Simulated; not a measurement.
Values are calculated unless marked as measured or tabulated.
Species: Am. Configuration: [Rn] 5f7 7s2.

Level of theory: non-relativistic Kohn-Sham, PBE, spin-polarised, spherical densities, point nucleus; open shells are filled with parallel spins first (spin-orbit coupling, left out, can overturn this in heavy ions); relativity is left out, which matters for an element this heavy (a radial shooting solver on a logarithmic mesh with Libxc functionals).

Energy parts (hartree):
| part | energy |
|---|---|
| total | -27700.3279 |
| kinetic | 27694.9290 |
| electron-nucleus | -65725.2291 |
| Hartree | 10789.2283 |
| exchange-correlation | -459.2561 |

Orbitals (lengths in bohr, moments of r in powers of bohr; r(max) is where P^2 peaks):
[
 {"orbital": "1s down", "occ.": "1", "eigenvalue (hartree)": "-3946.137", "r(max)": "0.01057", "<r>": "0.01591", "<r^2>": "0.0003383"},
 {"orbital": "1s up", "occ.": "1", "eigenvalue (hartree)": "-3946.137", "r(max)": "0.01057", "<r>": "0.01591", "<r^2>": "0.0003383"},
 {"orbital": "2s up", "occ.": "1", "eigenvalue (hartree)": "-688.7322", "r(max)": "0.05713", "<r>": "0.06652", "<r^2>": "0.005182"},
 {"orbital": "2s down", "occ.": "1", "eigenvalue (hartree)": "-688.7296", "r(max)": "0.05713", "<r>": "0.06652", "<r^2>": "0.005182"},
 {"orbital": "2p up", "occ.": "3", "eigenvalue (hartree)": "-667.0861", "r(max)": "0.04419", "<r>": "0.05607", "<r^2>": "0.003801"},
 {"orbital": "2p down", "occ.": "3", "eigenvalue (hartree)": "-667.0847", "r(max)": "0.04419", "<r>": "0.05607", "<r^2>": "0.003801"},
 {"orbital": "3s up", "occ.": "1", "eigenvalue (hartree)": "-175.2480", "r(max)": "0.1541", "<r>": "0.1652", "<r^2>": "0.03107"},
 {"orbital": "3s down", "occ.": "1", "eigenvalue (hartree)": "-175.2087", "r(max)": "0.1541", "<r>": "0.1652", "<r^2>": "0.03107"},
 {"orbital": "3p up", "occ.": "3", "eigenvalue (hartree)": "-164.5851", "r(max)": "0.1443", "<r>": "0.1565", "<r^2>": "0.02830"},
 {"orbital": "3p down", "occ.": "3", "eigenvalue (hartree)": "-164.5490", "r(max)": "0.1443", "<r>": "0.1565", "<r^2>": "0.02830"},
 {"orbital": "3d up", "occ.": "5", "eigenvalue (hartree)": "-144.6632", "r(max)": "0.1123", "<r>": "0.1355", "<r^2>": "0.02134"},
 {"orbital": "3d down", "occ.": "5", "eigenvalue (hartree)": "-144.6369", "r(max)": "0.1123", "<r>": "0.1354", "<r^2>": "0.02134"},
 {"orbital": "4s up", "occ.": "1", "eigenvalue (hartree)": "-44.79768", "r(max)": "0.3347", "<r>": "0.3506", "<r^2>": "0.1381"},
 {"orbital": "4s down", "occ.": "1", "eigenvalue (hartree)": "-44.78338", "r(max)": "0.3347", "<r>": "0.3505", "<r^2>": "0.1381"},
 {"orbital": "4p up", "occ.": "3", "eigenvalue (hartree)": "-39.82037", "r(max)": "0.3310", "<r>": "0.3494", "<r^2>": "0.1382"},
 {"orbital": "4p down", "occ.": "3", "eigenvalue (hartree)": "-39.80498", "r(max)": "0.3311", "<r>": "0.3493", "<r^2>": "0.1381"},
 {"orbital": "4d up", "occ.": "5", "eigenvalue (hartree)": "-30.52633", "r(max)": "0.3180", "<r>": "0.3443", "<r^2>": "0.1360"},
 {"orbital": "4d down", "occ.": "5", "eigenvalue (hartree)": "-30.50752", "r(max)": "0.3180", "<r>": "0.3443", "<r^2>": "0.1359"},
 {"orbital": "4f up", "occ.": "7", "eigenvalue (hartree)": "-17.60757", "r(max)": "0.2681", "<r>": "0.3287", "<r^2>": "0.1256"},
 {"orbital": "4f down", "occ.": "7", "eigenvalue (hartree)": "-17.57725", "r(max)": "0.2682", "<r>": "0.3286", "<r^2>": "0.1255"},
 {"orbital": "5s up", "occ.": "1", "eigenvalue (hartree)": "-9.72020", "r(max)": "0.6834", "<r>": "0.7188", "<r^2>": "0.5766"},
 {"orbital": "5s down", "occ.": "1", "eigenvalue (hartree)": "-9.58477", "r(max)": "0.6819", "<r>": "0.7167", "<r^2>": "0.5733"},
 {"orbital": "5p up", "occ.": "3", "eigenvalue (hartree)": "-7.75893", "r(max)": "0.7027", "<r>": "0.7476", "<r^2>": "0.6264"},
 {"orbital": "5p down", "occ.": "3", "eigenvalue (hartree)": "-7.61642", "r(max)": "0.7009", "<r>": "0.7452", "<r^2>": "0.6226"},
 {"orbital": "5d up", "occ.": "5", "eigenvalue (hartree)": "-4.31392", "r(max)": "0.7507", "<r>": "0.8261", "<r^2>": "0.7739"},
 {"orbital": "5d down", "occ.": "5", "eigenvalue (hartree)": "-4.15791", "r(max)": "0.7479", "<r>": "0.8235", "<r^2>": "0.7698"},
 {"orbital": "6s up", "occ.": "1", "eigenvalue (hartree)": "-1.35805", "r(max)": "1.469", "<r>": "1.620", "<r^2>": "2.931"},
 {"orbital": "6s down", "occ.": "1", "eigenvalue (hartree)": "-1.25149", "r(max)": "1.488", "<r>": "1.653", "<r^2>": "3.057"},
 {"orbital": "6p up", "occ.": "3", "eigenvalue (hartree)": "-0.82007", "r(max)": "1.613", "<r>": "1.831", "<r^2>": "3.777"},
 {"orbital": "6p down", "occ.": "3", "eigenvalue (hartree)": "-0.73679", "r(max)": "1.643", "<r>": "1.885", "<r^2>": "4.010"},
 {"orbital": "5f up", "occ.": "7", "eigenvalue (hartree)": "-0.39813", "r(max)": "0.9114", "<r>": "1.190", "<r^2>": "1.720"},
 {"orbital": "5f down", "occ.": "0", "eigenvalue (hartree)": "-0.24681", "r(max)": "0.9089", "<r>": "1.241", "<r^2>": "1.923"},
 {"orbital": "7s up", "occ.": "1", "eigenvalue (hartree)": "-0.12242", "r(max)": "4.081", "<r>": "4.728", "<r^2>": "25.22"},
 {"orbital": "7s down", "occ.": "1", "eigenvalue (hartree)": "-0.11500", "r(max)": "4.239", "<r>": "4.891", "<r^2>": "26.98"}
]

The highest occupied level is 7s down at -3.129 eV. The configuration is held as typed, so some empty levels lie below it. The spin density at the nucleus is 0.654 e/bohr^3 (1s 0.006, 2s -0.400, 3s -1.053, 4s 0.245, 5s -4.775, 6s 5.918, 7s 0.713). Virial ratio -V/T = 2.00019. Spin moment in Bohr magnetons: 7. Summed over all electrons, <r^2> = 110.9 bohr^2, which gives a Langevin (diamagnetic) susceptibility term of -87.8 x 10^-6 cm^3/mol. The density falls to 0.001 e/bohr^3 at r = 5.52 bohr.

Cost: the run behind this took 0.48 s on one thread (processor not recorded).
